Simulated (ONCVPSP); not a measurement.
**uranium (U): ONCV pseudisation with PBE, fully relativistic reference atom.**

U (Z = 92), optimised norm-conserving Vanderbilt (ONCV), made with ONCVPSP 4.0.1 (PBE, fully relativistic). Core [Xe] 4f14 5d10, reference 5f3 6s2 6p6 6d1 7s1.5 7p0.5. Waves: 6s+7s: rc 2.35 bohr, ncon 4, nbas 8, qcut 5.2 1/bohr, 2 projectors; 6p+7p: rc 2.45 bohr, ncon 4, nbas 8, qcut 6.7 1/bohr, 2 projectors; 6d: rc 4.00 bohr, ncon 4, nbas 9, qcut 4.2 1/bohr, 1 projector; 5f: rc 1.90 bohr, ncon 4, nbas 9, qcut 8.1 1/bohr, 2 projectors, debl 2.1 Ha. Local part: polynomial inside 1.65 bohr (lpopt 5, dvloc0 0 Ha). Core correction: none.

Open shells are filled in proportion to 2j + 1.

All-electron outer shells of the reference configuration (PBE, scalar-relativistic, ld1.x):

```json
{"shell": "5p", "level (eV)": "-207.92", "outermost node (bohr)": "0.41", "outermost maximum (bohr)": "0.71"}
{"shell": "5d", "level (eV)": "-99.69", "outermost node (bohr)": "0.43", "outermost maximum (bohr)": "0.80"}
{"shell": "6s", "level (eV)": "-48.58", "outermost node (bohr)": "0.78", "outermost maximum (bohr)": "1.35"}
{"shell": "6p", "level (eV)": "-23.96", "outermost node (bohr)": "0.89", "outermost maximum (bohr)": "1.61"}
{"shell": "7s", "level (eV)": "-4.68", "outermost node (bohr)": "1.75", "outermost maximum (bohr)": "3.46"}
{"shell": "5f", "level (eV)": "-4.05", "outermost node (bohr)": "0.44", "outermost maximum (bohr)": "1.05"}
{"shell": "6d", "level (eV)": "-2.88", "outermost node (bohr)": "1.07", "outermost maximum (bohr)": "2.38"}
{"shell": "7p", "level (eV)": "-1.49", "outermost node (bohr)": "2.21", "outermost maximum (bohr)": "4.91"}
```

Calculated quality:

| Item | Value |
| --- | --- |
| Cutoffs needed | 29 Ha and 32 Ha (the cutoffs (Ha) at which the residual kinetic energy of the hardest occupied pseudo-wave falls to 1 and 0.1 mHa per electron) |
| Ghost test | no bound ghost flagged; GHOST(+) flagged for s at 26.1 eV, p3/2 at 111.4 eV |
| Largest excitation error | -80 meV (all-electron minus pseudo) for 5f3 6s1 6p6 6d1 7s2 7p0, out of 4 test configurations |

Generation and tests took about 8.8 s on one core of a shared server CPU.
